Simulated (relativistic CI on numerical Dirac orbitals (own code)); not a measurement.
## Rg LXXX: computed level list

Method of calculation: Dirac-Coulomb-Breit CI, separate exchange-only KLI orbitals for each configuration, model QED, unscaled Slater integrals (own radial code, finite nucleus).

Configuration list (outside the closed core [Ar] 3d10): 4s2 4p2, 4s2 4p 4d, 4s 4p3, 4s2 4d2, 4s2 4p 4f, 4p4, 4s 4p2 4d, 4s2 4f2, 4s 4p2 4f, 4s2 4d 4f, 4p2 4d2, 4s 4p 4d2, 4p2 4f2, 4p3 4d, 4s 4p 4d 4f, 4p3 4f. Levels of other configurations are missing.

```
No.       Configuration  Term  J  E (10³ cm⁻¹)   %  Lifetime (s)       jj configuration (%)
 41   4s 4p2(3P)<4P> 4d    5F  3       18424.0  40      7.79e-13  4s 4p1/2 4p3/2 4d3/2 (99)
 42           4s2 4p 4d   3D°  3       18470.7  67      2.38e-13           4p3/2 4d5/2 (98)
 43           4s2 4p 4d   1P°  1       18522.6  61      3.54e-13           4p3/2 4d5/2 (99)
 44   4s 4p2(1D)<2D> 4d    3G  4       18552.1  33      4.82e-12  4s 4p1/2 4p3/2 4d3/2 (98)
 45   4s 4p2(3P)<2P> 4d    3F  2       18656.4  61      4.52e-14  4s 4p1/2 4p3/2 4d3/2 (96)
 46   4s 4p2(1D)<2D> 4d    1F  3       18697.3  27      2.95e-14  4s 4p1/2 4p3/2 4d3/2 (99)
 47   4s 4p2(3P)<2P> 4d    3D  1       18714.6  26      2.83e-14  4s 4p1/2 4p3/2 4d3/2 (99)
 48   4s 4p2(1D)<2D> 4d    3D  2       18740.8  32      2.19e-14  4s 4p1/2 4p3/2 4d3/2 (95)
 49   4s 4p2(3P)<2P> 4d    3D  1       18748.8  35      2.79e-14  4s 4p1/2 4p3/2 4d3/2 (99)
 50   4s 4p2(3P)<2P> 4d    3F  3       18749.5  25      2.80e-14  4s 4p1/2 4p3/2 4d3/2 (99)
 51   4s 4p2(1D)<2D> 4d    3D  1       18944.3  36      1.43e-14  4s 4p1/2 4p3/2 4d3/2 (99)
 52   4s 4p2(3P)<2P> 4d    3F  2       18960.5  30      1.47e-14  4s 4p1/2 4p3/2 4d3/2 (90)
 53   4s 4p2(1D)<2D> 4d    3P  0       18980.1  67      1.62e-14  4s 4p1/2 4p3/2 4d3/2 (83)
 54             4s2 4d2    3F  2       19555.8  62      1.20e-14               4d3/2^2 (89)
 55   4s 4p2(3P)<4P> 4d    5D  4       19662.6  46      5.12e-12  4s 4p1/2 4p3/2 4d5/2 (99)
 56             4s2 4d2    3P  0       19696.3  57      1.17e-14               4d3/2^2 (89)
 57   4s 4p2(1D)<2D> 4d    3G  5       19817.4  64      1.91e-11  4s 4p1/2 4p3/2 4d5/2 (99)
 58   4s 4p2(3P)<4P> 4d    3P  2       19824.2  35      1.77e-13  4s 4p1/2 4p3/2 4d5/2 (98)
 59   4s 4p2(3P)<4P> 4d    3F  3       19906.2  40      2.97e-13  4s 4p1/2 4p3/2 4d5/2 (98)
 60   4s 4p2(1D)<2D> 4d    3D  3       19968.1  62      1.51e-13  4s 4p1/2 4p3/2 4d5/2 (98)
 61   4s 4p2(3P)<4P> 4d    3P  1       19984.6  33      3.45e-13  4s 4p1/2 4p3/2 4d5/2 (98)
 62   4s 4p2(1D)<2D> 4d    3F  4       20001.8  39      1.76e-13  4s 4p1/2 4p3/2 4d5/2 (96)
 63   4s 4p2(1D)<2D> 4d    1D  2       20020.5  33      1.32e-13  4s 4p1/2 4p3/2 4d5/2 (97)
 64   4s 4p2(3P)<2P> 4d    3D  3       20064.4  43      3.57e-14  4s 4p1/2 4p3/2 4d5/2 (98)
 65   4s 4p2(3P)<2P> 4d    3F  4       20093.5  61      6.09e-14  4s 4p1/2 4p3/2 4d5/2 (95)
 66   4s 4p2(3P)<4P> 4d    3D  1       20107.0  37      7.94e-14  4s 4p1/2 4p3/2 4d5/2 (96)
 67   4s 4p2(1D)<2D> 4d    3S  1       20199.8  29      8.73e-14  4s 4p1/2 4p3/2 4d5/2 (97)
 68   4s 4p2(3P)<4P> 4d    3P  0       20203.5  53      1.95e-13  4s 4p1/2 4p3/2 4d5/2 (96)
 69   4s 4p2(1D)<2D> 4d    3D  2       20219.2  40      4.62e-14  4s 4p1/2 4p3/2 4d5/2 (95)
 70   4s 4p2(1D)<2D> 4d    1F  3       20235.6  45      4.45e-14  4s 4p1/2 4p3/2 4d5/2 (95)
 71   4s 4p2(3P)<2P> 4d    3P  2       20263.1  43      3.56e-14  4s 4p1/2 4p3/2 4d5/2 (96)
 72         4p3(2P°) 4d   3D°  2       20357.5  30      1.03e-13           4p3/2 4d3/2 (91)
 73         4p3(2P°) 4d   3P°  0       20411.5  61      8.15e-14           4p3/2 4d3/2 (93)
 74         4p3(2P°) 4d   3D°  1       20456.6  34      6.50e-14           4p3/2 4d3/2 (96)
 75         4p3(2P°) 4d   3F°  3       20466.7  27      4.92e-14           4p3/2 4d3/2 (96)
 76             4s2 4d2    3F  3       20745.6  48      4.50e-14           4p3/2 4f5/2 (49)
 77             4s2 4d2    1G  4       20763.9  38      4.05e-14           4d3/2 4d5/2 (47)
 78  4s 4p<3P°> 4d2(3F)   5G°  2       20788.2  52      7.37e-14      4s 4p1/2 4d3/2^2 (95)
 79           4s2 4p 4f    3F  2       20828.9  25      4.03e-14           4p3/2 4f5/2 (48)
 80             4s2 4d2    3F  3       20902.3  45      4.01e-14           4p3/2 4f5/2 (50)
 81             4s2 4d2    3P  1       20903.3  78      2.68e-14           4d3/2 4d5/2 (78)
 82           4s2 4p 4f    3D  1       20923.6  82      1.08e-13           4p3/2 4f5/2 (82)
 83           4s2 4p 4f    3D  2       20929.4  25      4.39e-14           4p3/2 4f5/2 (51)
 84  4s 4p<1P°> 4d2(3F)   3G°  3       20932.9  25      7.31e-14      4s 4p1/2 4d3/2^2 (97)
 85             4s2 4d2    1G  4       21037.6  33      4.97e-14           4p3/2 4f5/2 (48)
```

Energies count from the lowest computed level; ° marks odd parity; lifetimes are radiative, by E1, M1, E2, M2 decay to levels of this space only. Percentages are summed over parent terms; the parents shown are those of the largest component, closed shells are left out there, and <> holds an intermediate term. Filled j subshells are mostly left out of the jj labels.

The mean weight of the leading LS term, summed over parents, in these 45 levels is 44 %, and that of the leading jj configuration (from the same eigenvectors) 89 %, so jj coupling describes them better and the LS labels are nominal.

At this charge energies of transitions that change n are usually good to better than 1 %, and those within a shell (Δn = 0) to a few per cent.

LS names give the leading component of a level, which can be under half, so a name can repeat, a term be missing and a line seem to break the LS rules.

The calculation behind this took 0.65 s (wall time) on one thread (processor not recorded).
